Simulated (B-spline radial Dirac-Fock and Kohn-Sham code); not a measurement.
**Cm³⁺: scattering cross sections and density moments**

System: curium as Cm³⁺, configuration [Rn] 5f5 7s2 (an excited configuration).

The run's input, task.json:

```json
{"items": [{
  "Z": 96,
  "q": 3,
  "cfg": [[1, 0, 2], [2, 0, 2], [2, 1, 6], [3, 0, 2], [3, 1, 6], [3, 2, 10], [4, 0, 2], [4, 1, 6], [4, 2, 10], [4, 3, 14], [5, 0, 2], [5, 1, 6], [5, 2, 10], [5, 3, 5], [6, 0, 2], [6, 1, 6], [7, 0, 2]],
  "A": 247,
  "rrms": 5.8153,
  "do": ["scatter"],
  "s": [0.0, 0.05, 0.1, 0.15, 0.2, 0.25, 0.3, 0.35, 0.4, 0.45, 0.5, 0.6, 0.7, 0.8, 0.9, 1.0, 1.1, 1.2, 1.4, 1.6, 1.8, 2.0, 2.5, 3.0, 3.5, 4.0, 5.0, 6.0],
  "pz": [0, 0.1, 0.14, 0.2, 0.28, 0.4, 0.56, 0.8, 1.1, 1.6, 2.2, 3.2, 4.5, 6.3, 9.0, 13.0, 18.0, 25.0, 36.0, 50.0, 71.0],
  "hv_scatter": [2000, 8047.8, 17479.3, 20000, 50000, 100000, 200000, 500000]
}]}
```

Command: `python xray_run.py task.json out`

These are calculated numbers from a radial finite-basis atomic code; the model is relativistic Hartree-Fock (Dirac-Fock) wave functions, averaged over the configuration.

* Sum of ⟨r⟩: 50.31 bohr
* Sum of ⟨r²⟩: 63.27 bohr²
* Sum of ⟨1/r⟩: 849.21 per bohr
* Langevin diamagnetic susceptibility: -50.1 × 10⁻⁶ cm³/mol
* Lamb shielding (α²/3)Σ⟨1/r⟩: 15070 ppm

Coherent scattering is the Thomson cross section weighted by f₀², without anomalous dispersion; incoherent scattering is Klein-Nishina weighted by S. The Lamb formula is the non-relativistic shielding expression. Electron correlation is left out.

```
hν (keV)  coherent (b)  incoherent (b)  incoherent per electron (b)
       2          5164           3.150                       0.0339
  8.0478          2811           13.66                        0.147
 17.4793          1373           23.50                        0.253
      20          1175           25.27                        0.272
      50         338.3           35.31                        0.380
     100         111.5           37.57                        0.404
     200         33.65           34.44                        0.370
     500         6.298           26.05                        0.280
```

Incoherent scattering overtakes coherent scattering between 100 and 200 keV.
